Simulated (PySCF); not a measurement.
## Polarisability and C₆ of Hs⁸⁸⁺ (hassium, charge +88)

[Ar] 3d2, high-spin 3F determinant. Computed with PySCF 2.14 in an uncontracted even-tempered set (16 s from 36 bohr⁻², ratio 2.5; 13 p from 46 bohr⁻², ratio 2.5; 7 d from 46 bohr⁻², ratio 2.5; 4 f from 160 bohr⁻², ratio 2.7; 3 g from 240 bohr⁻², ratio 2.7), with scalar relativity by spin-free X2C-1e. Coupled (time-dependent) response in atomic units; α is the mean over directions.

| method | mean α (bohr³) | C₆ (like pair) | S(−4) |
| --- | --- | --- | --- |
| UHF | 0.0004735 | 1.269e-05 | 1.347e-07 |
| PBE0 | 0.0004728 | 1.266e-05 | 1.347e-07 |

S(−4) is the Cauchy moment in α(ω) = α(0) + S(−4) ω² + …

Spin-orbit coupling is absent.

α(iu) at UHF:

```
u (hartree)  α(iu) (bohr³)
          0      0.0004734
       8.00      0.0004650
       16.0      0.0004418
       32.0      0.0003717
       48.0      0.0003007
       64.0      0.0002446
       80.0      0.0002035
        120      0.0001424
        160      0.0001102
        240      7.554e-05
        400      4.326e-05
```

For an ion, C₆ is the dispersion term alone; charge-induced terms of lower order in 1/R come first.

Spin-orbit coupling is strong in this species (close to jj coupling), so the high-spin LS determinant is a model state, not a physical level.
